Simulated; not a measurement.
Results of a calculation; reference values are marked as such.
Bk III, configuration [Rn] 5f7 7s2 (not the ground configuration).

Level of theory: scalar-relativistic Kohn-Sham, LDA (Slater exchange, Perdew-Wang correlation), spin-unpolarised, spherical densities, point nucleus (a radial shooting solver on a logarithmic mesh with Libxc functionals).

Energy parts (hartree):
total: -32060.6331
kinetic: 38714.0695
electron-nucleus: -82016.2177
Hartree: 11745.0860
exchange-correlation: -503.5707

Orbitals (lengths in bohr, moments of r in powers of bohr; <r^-3> diverges for s and p1/2):
orbital  occ.  eigenvalue (hartree)  <r^-3>   <1/r>
1s          2             -4862.054       -   136.0
2s          2             -928.8266       -   32.06
2p          6             -755.6778   59720   25.85
3s          2             -239.2104       -   11.74
3p          6             -191.8014   14790   10.02
3d         10             -154.2296    1561   9.235
4s          2             -63.53614       -   5.140
4p          6             -48.09872    4003   4.446
4d         10             -33.81429   388.9   4.015
4f         14             -19.08603   88.91   3.677
5s          2             -15.23650       -   2.365
5p          6             -10.31930    1015   2.020
5d         10              -5.49195   82.44   1.695
5f          7              -1.08692   10.04   1.172
6s          2              -2.92816       -   1.024
6p          6              -1.71949   172.1  0.8110
7s          2              -0.69495       -  0.4104

The highest occupied level is 7s at -18.911 eV. Summed over all electrons, <r^2> = 67.66 bohr^2, which gives a Langevin (diamagnetic) susceptibility term of -53.6 x 10^-6 cm^3/mol.

Time and hardware: the calculation behind this took 0.25 s (wall time) on one thread (processor not recorded).
